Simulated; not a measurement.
Cartesian coordinates in Å:
```
C -0.9579 1.3942 0.4490
C -0.0544 0.7278 -0.5486
N 0.8226 1.3179 -1.2505
C -0.2124 -0.7546 -0.6876
Si 0.8660 -1.6933 0.5439
H -0.7111 2.4497 0.5688
H -0.8910 0.9021 1.4235
H -1.9995 1.3115 0.1240
H 0.8408 2.3155 -1.0407
H 0.0988 -1.0604 -1.6890
H -1.2514 -1.0604 -0.5323
H 2.3014 -1.4418 0.2667
H 0.5596 -1.2576 1.9342
H 0.5885 -3.1507 0.4386
```

Total charge 0; spin multiplicity 1.

(1) List the PBE/def2-TZVPP orbital energies in eV. (Estimate.)

Answers

(1) Computed: Occupied: -1779.51, -379.78, -270.34, -269.12, -268.98, -137.28, -94.00, -94.00, -93.99, -22.59, -18.65, -17.53, -13.70, -12.75, -11.87, -10.85, -10.64, -9.88, -9.22, -8.58, -8.22, -8.14, -6.93, -5.93. Lowest empty: -1.10, -0.23, 0.61, 0.64, 0.83, 1.14, 1.49, 1.83.
